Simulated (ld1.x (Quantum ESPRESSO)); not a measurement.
**What one change does to a pseudopotential (At (Z = 85), TM)**

| Quantity | Value |
| --- | --- |
| Element | At |
| Generator | ld1.x (Quantum ESPRESSO) 7.5 |
| Type | norm-conserving Troullier–Martins (Kleinman–Bylander form) |
| Functional | revPBE |
| Relativity | fully relativistic |
| Frozen core | [Xe] 4f14 5d10 |
| Valence charge | 7 |
| Reference configuration | 6s2 6p5 |
| Partial waves | 6s (bound): rc 1.80 bohr; 6p (bound): rc 2.30 bohr; 6d channel at 0.3 Ry: rc 2.35 bohr |
| Local potential | all-electron potential smoothed inside 2.35 bohr (lloc = -1) |
| Core correction | none |

Open shells are filled in proportion to 2j + 1 (rel_dist='average').

All-electron outer shells of the reference configuration (revPBE, scalar-relativistic, ld1.x):

| shell | level (eV) | outermost node (bohr) | outermost maximum (bohr) |
| --- | --- | --- | --- |
| 5p | -116.79 | 0.46 | 0.82 |
| 5d | -39.58 | 0.49 | 0.97 |
| 6s | -19.31 | 0.93 | 1.72 |
| 6p | -6.62 | 1.07 | 2.19 |

Change: local potential the d channel.

Cutoffs: the cutoffs (Ry, on a coarse ladder) from which the occupation-weighted sum of valence levels, in a spherical-Bessel basis at the reference potential, stays within 10 and 1 mRy of its value at 400 Ry; they do not see the model core or the augmentation charge, which bear on the density cutoff. Errors are all-electron minus pseudo energies relative to the spin-unpolarised reference configuration.

What does the change do?

The potential gets neither clearly harder nor softer (30 Ry and 55 Ry → 30 Ry and 55 Ry); a bound ghost appears in p, s, which as a rule spoils a file; of the 7 tests that both files solve, the error grows in 7 and shrinks in 0 by more than 15 % and 0.3 meV (median size 6.4 → 43.9 meV). In the separable form a ghost depends on how the local part lies against the semilocal potential of the channel, so the choice of the local part can create or remove one.

```tsv
quantity	base	changed
cutoff, loose	30 Ry	30 Ry
cutoff, tight	55 Ry	55 Ry
loose cutoff by channel (10 mRy a level)	s 25 Ry, p 15 Ry	s 21 Ry, p 15 Ry
bound ghosts	none	s, p3/2, p1/2
error for 6s2 6p4, meV [ΔE 10.64 eV]	-3.0	-19
error for 6s2 6p3, meV [ΔE 29.52 eV]	-22	-94
error for 6s2 6p2, meV [ΔE 57.33 eV]	-74	-235
error for 6s2 6p4.5, meV [ΔE 4.35 eV]	-0.6	-4.1
error for 6s1 6p5, meV [ΔE 23.81 eV]	+6.4	-44
error for 6s1 6p6, meV [ΔE 12.49 eV]	+2.9	-6.1
error for 6s2 6p1, meV [ΔE 94.63 eV]	-165	-401
s: phases at 2.56 bohr within 0.05 rad from the reference energy up to (Ry; the scan ends near 5)	1.7	1.7
p1/2: phases at 2.56 bohr within 0.05 rad from the reference energy up to (Ry; the scan ends near 5)	2.5	2.0
p3/2: phases at 2.56 bohr within 0.05 rad from the reference energy up to (Ry; the scan ends near 5)	2.2	3.1
d3/2: phases at 2.56 bohr within 0.05 rad from the reference energy up to (Ry; the scan ends near 5)	0.8	0.4
d5/2: phases at 2.56 bohr within 0.05 rad from the reference energy up to (Ry; the scan ends near 5)	0.8	0.6
```

 A true bound ghost makes a file unfit for plane-wave use even where its test errors are small: the radial tests pick states by their node count and pass the ghost by.

Cost: of two timed runs behind this, the shorter needed 3.8 s of wall time and the longer 4.2 s, on one thread (processor not recorded).
